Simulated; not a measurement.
Gas-phase electronic energies from the program, PBE0-D4/def2-TZVP geometries. CBS: MP2 limit from def2 TZ/QZ plus the TZ coupled-cluster correction, frozen cores. def2 core potentials past Kr. For Sn, Ti outer-core shells are correlated without core-valence functions, which leaves a few kJ/mol of doubt a bond. Scalar relativity is left out up to krypton. Each species was taken in one conformer, which may not be the lowest.

Consider the redistribution: `C[O][Ti]([OH])([F])[F]` + `C[O][Sn][OH]` → `[OH][Ti]([OH])([F])[F]` + `C[O][Sn][O]C`.

`C[O][Ti]([OH])([F])[F]`:

Z-matrix (Å, degrees):
```
C
O 1 1.393
H 1 1.094 2 109.8
H 1 1.093 2 110.0 3 119.9
H 1 1.093 2 110.0 3 -119.9
Ti 2 1.744 1 170.6 3 -179.0
F 6 1.766 2 109.2 1 -59.1
O 6 1.784 2 110.2 1 -179.5
F 6 1.766 2 109.2 1 60.2
H 8 0.957 6 135.4 2 -0.0
```

`C[O][Sn][OH]`:

Cartesian coordinates in Å:
```
C 0.611 0.853 0.067
O -0.601 0.896 -0.631
Sn -1.891 -0.589 -0.877
O -0.918 -1.989 0.129
H 1.314 0.124 -0.358
H 1.089 1.837 0.017
H 0.473 0.609 1.130
H -0.077 -1.742 0.523
```

`[OH][Ti]([OH])([F])[F]`:

Z-matrix (Å, degrees):
```
Ti
O 1 1.778
F 1 1.760 2 110.8
O 1 1.778 2 107.7 3 121.3
F 1 1.760 2 110.8 3 -117.4
H 2 0.958 1 134.9 3 58.7
H 4 0.958 1 134.9 2 179.9
```

`C[O][Sn][O]C`:

Cartesian coordinates in Å:
```
C 0.638 -1.596 -0.326
O 0.991 -1.279 0.990
Sn 0.477 0.128 2.276
O -0.540 1.400 1.161
C -0.751 1.565 -0.213
H -0.378 -1.275 -0.585
H 0.691 -2.682 -0.464
H 1.329 -1.136 -1.044
H -1.663 1.050 -0.539
H -0.875 2.631 -0.435
H 0.081 1.192 -0.821
```

```
                 species  CCSD(T)/CBS(def2) energy (Eh)
`C[O][Ti]([OH])([F])[F]`                    -1239.55428
          `C[O][Sn][OH]`                     -404.87801
`[OH][Ti]([OH])([F])[F]`                    -1200.30786
          `C[O][Sn][O]C`                     -444.11438
```

Q: Work out ΔE.

A: ΔE = (-1200.30786) + (-444.11438) − (-1239.55428) − (-404.87801) = 0.01005 Eh = +0.27 eV.

Largest T1 diagnostic among the species: 0.023, so the coupled-cluster value is less sure than usual.

In def2-TZVPP, CCSD(T) changes the Hartree–Fock value by +0.03 eV (the triples alone add +0.02 eV) and MP2 changes it by +0.04 eV. The D4 term adds −0.03 eV with B3LYP and −0.02 eV with PBE0; it sums over pairs of atoms, weighted by their polarisabilities, and B3LYP, whose exchange is more repulsive, gets the larger term.

B3LYP here is the variant with VWN-RPA as its local correlation; programs differ in this.

Wall times of runs on species here (7 to 11 atoms): PBE0-D4/def2-TZVPP single point (4 runs), 1.9 to 3.6 s each on 2 to 4 threads, plus one NVIDIA H100 GPU for one of the runs; CCSD(T)/def2-TZVPP single point (4 runs), 4.8 s to 4.3 min each on 2 to 4 threads, plus one NVIDIA H100 GPU for 3 of the runs; PBE0-D4/def2-TZVP relaxation (4 runs), 16 to 95 s each on 2 to 4 threads, plus one NVIDIA H100 GPU for 2 of the runs; PBE0-D4/def2-TZVP vibrational analysis (3 runs), 31 s to 2.5 min each on 2 to 4 threads, plus one NVIDIA H100 GPU for one of the runs. They ran on AMD EPYC 7R13 or Arm Neoverse V2. The hosts and some GPUs were shared, so the times are rough. The program was a development build.
